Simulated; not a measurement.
Problem. A nucleus of charge 103.5 with 102 electrons, configuration [Rn] 5f14 7s2. Calculated with a radial shooting solver on a logarithmic mesh with Libxc functionals: scalar-relativistic Kohn-Sham, PBE, spin-polarised, spherical densities, point nucleus. Some entries of the table are withheld. Estimate them.

orbital  occ.  eigenvalue (hartree)  <r> (bohr)
1s          2             -5745.225     0.01128
2s          2                   (1)     0.04736
2p          6             -886.7478     0.04605
3s          2             -295.1252      0.1228
3p          6             -230.2795      0.1303
3d         10                   (2)      0.1194
4s          2             -80.53067      0.2631
4p          6             -59.50733         (3)
4d         10             -42.19528      0.2991
4f         14             -25.08873      0.2874
5s          2                   (4)      0.5292
5p          6             -12.52760      0.6051
5d         10              -6.49790      0.6951
6s          2              -3.21703       1.153
6p          6              -1.63826       1.471
5f         14              -1.01793      0.9613
7s          2              -0.57860       2.981

Solution. 
(1) 2s eigenvalue (hartree): -1126.918
(2) 3d eigenvalue (hartree): -184.8633
(3) 4p <r> (bohr): 0.2896
(4) 5s eigenvalue (hartree): -19.32733

Time and hardware: the run behind this took 0.31 s of wall time on one thread (processor not recorded).
